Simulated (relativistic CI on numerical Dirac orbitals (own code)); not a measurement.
## No XII: sensitivity of the levels to the model

Base calculation: Dirac-Coulomb-Breit CI, orbitals from a KLI potential per configuration, a model potential for QED, unscaled Slater integrals.

Configurations in the expansion (outside the closed core [Xe] 4f14 5d10 6p6): 5f5 6s2, 5f7, 5f6 6s, 5f4 6s2 7s, 5f4 6s2 7p, 5f3 6s2 7s2, 5f6 7s, 5f5 7s2. Levels of other configurations are missing.

Variants: (1) QED terms removed; (2) only the first 3 configurations. Shifts of the energy above 5f5 6s2 6H°_5/2, in cm⁻¹, for the lowest level and the first level of each name with at least 55 % of one term (blank where a level changes its place among those of its configuration and J or its character, or is not in the variant):

```csv
Level,Base,Δ(1),Δ(2)
5f5 6s2 6H°_5/2,0.0,0.0,0.0
5f5 6s2 6H°_7/2,13957.8,-79.6,-16.8
5f5 6s2 6F°_1/2,23857.6,-89.1,-9.3
5f5 6s2 6H°_9/2,23996.6,-115.6,-21.6
5f5 6s2 6H°_11/2,30462.0,-118.7,-18.6
5f5 6s2 4F°_3/2,46721.7,-148.4,+18.3
5f5 6s2 2P°_1/2,53346.4,-124.9,+31.2
5f5 6s2 4M°_17/2,53976.1,-149.7,-21.7
5f5 6s2 4K°_13/2,64490.2,-162.8,-5.5
5f5 6s2 4P°_1/2,82555.4,-220.0,+30.5
```

At this charge energies of transitions that change n are usually good to better than 1 %, and those within a shell (Δn = 0) to a few per cent. Terms inside the open d or f shell come out 10 to 20 % too wide with unscaled integrals. Levels and lines within the n = 5 or 6 shells can be off by up to 10 % or somewhat more, and those that change n by about 2 %, since core polarisation is missing.

Ionisation energy from the two ground configurations alone: base 215.459 eV; QED terms removed 215.381 eV. The NIST ASD value (theoretical) is 216 eV.

LS names give the leading component of a level, which can be under half, so a name can repeat, a term be missing and a line seem to break the LS rules.

Time and hardware: 3 timed runs behind this needed 0.9 to 2.4 s of wall time each, on one thread (processor not recorded).
